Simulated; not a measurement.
Values are calculated unless marked as measured or tabulated.
All-electron atom: Sn+ in [Kr] 4d9 5s2 5p1 5d1 (not the ground configuration). Code: a radial shooting solver on a logarithmic mesh with Libxc functionals. Model: Dirac Kohn-Sham, BP86, spin-unpolarised, spherical densities, finite nucleus; open shells are shared between the two j in proportion to 2j + 1; Fermi nuclear charge, rms radius 4.6519 fm.

Normalised radial functions P(r) = r R(r) (large component), r in bohr:

```
   r/bohr * 4d5/2 (the largest magnitude, 1.05, reaches the edge; | marks zero)
 0.002929                             *
 0.003409                             *
 0.003969                             *
 0.004621                             *
 0.005379                             *
 0.006262                             *
  0.00729                             *
 0.008487                             *
  0.00988                             *
  0.01159                             *
   0.0135                             *
  0.01571                             *
  0.01829                             *
   0.0213                             *
  0.02479                             *
  0.02886                             |*
   0.0336                             |*
  0.03912                             |*
  0.04554                             | *
  0.05301                             | *
  0.06221                             |  *
  0.07242                             |   *
  0.08431                             |     *
  0.09815                             |       *
   0.1143                             |        *
    0.133                             |          *
   0.1549                             |            *
   0.1803                             |             *
   0.2099                             |             *
   0.2443                             |            *
   0.2867                             |         *
   0.3338                             |     *
   0.3886                             *
   0.4524                      *      |
   0.5267               *             |
   0.6131         *                   |
   0.7138    *                        |
   0.8309  *                          |
   0.9673  *                          |
    1.126     *                       |
    1.311         *                   |
    1.538             *               |
    1.791                  *          |
    2.085                      *      |
    2.427                         *   |
    2.826                           * |
     3.29                            *|
     3.83                             *
    4.458                             *
     5.19                             *
    6.042                             *
    7.091                             *
    8.255                             *
     9.61                             *
    11.19                             *
    13.02                             *
    15.16                             *
```

4d5/2: eigenvalue -42.761 eV, 1 radial node at r = 0.389 bohr, <r> = 1.07 bohr, 90 % of the charge inside 1.65 bohr.

Timing: the run behind this needed 0.2 s of wall time on one thread (processor not recorded).
